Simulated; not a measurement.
Reaction (ligand exchange at a Ge–F bond): `CC(C)(C)[O][Ge][F]` + `CC(C)(C)O` → `CC(C)(C)[O][Ge][O]C(C)(C)C` + H–F

Calculated with an electronic-structure code (gas phase, PBE0-D4/def2-TZVP geometries, no zero-point term in ΔE). CCSD(T)/CBS adds triple-zeta CCSD(T) − MP2 to the extrapolated MP2 energy (def2 sets, frozen cores). This one scheme is used for every species. Functionals use def2-TZVPP. For Ge outer-core shells are correlated without core-valence functions, which leaves a few kJ/mol of doubt a bond. Scalar relativity is left out up to krypton. Each species was taken in one conformer, which may not be the lowest.

CCSD(T)/CBS gives +0.44 eV.

Q: Another level gave +0.63 eV. Which?
A. PBE/def2-TZVPP
B. CAM-B3LYP/def2-TZVPP
C. PBE-QIDH/def2-TZVPP
D. BLYP-D4/def2-TZVPP

A: A. PBE 0.63, BLYP-D4 0.55, PBE-QIDH 0.51, CAM-B3LYP 0.73 eV.

Largest T1 diagnostic among the species: 0.014.

At CCSD(T), def2-SVP lies +0.15 eV from the extrapolated value and def2-TZVPP +0.02 eV. Leaving LDA and LC-ωPBE aside and taking each functional with its dispersion term where it has one, the values, not all of them listed here, spread over 0.16 eV, from revPBE-D4 to CAM-B3LYP-D4. LDA lies −0.12 eV from PBE without D4.

CCSD(T)/CBS has its own doubt, a few kJ/mol and more with outer-core shells, so smaller differences from it don't rank the levels.

Wall times of runs on species here: PBE0-D4/def2-TZVP vibrational analysis (2 runs), 1.2 s to 1.9 min each. They ran on 2 to 3 threads (processor not recorded), plus one NVIDIA H100 GPU for one of the runs. Some shared GPUs; development build.
